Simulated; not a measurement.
Reaction (ligand exchange at a Zn–F bond): `C[S][Zn][F]` + HBr → `C[S][Zn][Br]` + H–F

Gas-phase electronic energies from the program, PBE0-D4/def2-TZVP geometries. CCSD(T)/CBS adds triple-zeta CCSD(T) − MP2 to the extrapolated MP2 energy (def2 sets, frozen cores). This one scheme is used for every species. Functionals use def2-TZVPP. HSE06 is defined as in plane-wave codes. For Br outer-core shells are correlated without core-valence functions, which leaves a few kJ/mol of doubt a bond. Scalar relativity is left out up to krypton. Each species was taken in one conformer, which may not be the lowest.

```json
{"level": "r2SCANh-D4", "ΔE (kJ/mol)": "-78.7"}
{"level": "HSE06", "ΔE (kJ/mol)": "-82.5"}
{"level": "CCSD(T)/def2-TZVPP", "ΔE (kJ/mol)": "-77.8"}
{"level": "HF/def2-QZVPP", "ΔE (kJ/mol)": "-85.6"}
```

Q: What does CCSD(T)/CBS give? (Estimate.)

A: the program gave: -82.4 kJ/mol. The listed levels differ from it by 3.7, -0.1, 4.6, -3.2 kJ/mol.

Largest T1 diagnostic among the species: 0.015.

At CCSD(T), def2-SVP lies +9.1 kJ/mol from the extrapolated value and def2-TZVPP +4.7 kJ/mol. From BLYP to BHLYP (50 % exact exchange), in def2-TZVPP and without D4, ΔE moves by −21.2 kJ/mol. The D4 term adds −3.8 kJ/mol with B3LYP and −2.2 kJ/mol with PBE0; it sums over pairs of atoms, weighted by their polarisabilities, and B3LYP, whose exchange is more repulsive, gets the larger term.

B3LYP here is the variant with VWN-RPA as its local correlation; programs differ in this.

Wall-clock times of runs on species here (2 to 7 atoms): CCSD(T)/def2-SVP single point (2 runs), 0.15 to 0.45 s each on 2 threads; PBE0-D4/def2-TZVP vibrational analysis (4 runs), 1.2 to 73 s each on 2 to 4 threads. They ran on various AMD EPYC, Arm Neoverse and Intel Xeon processors (where recorded). Some hosts were shared, and the program was a development build.
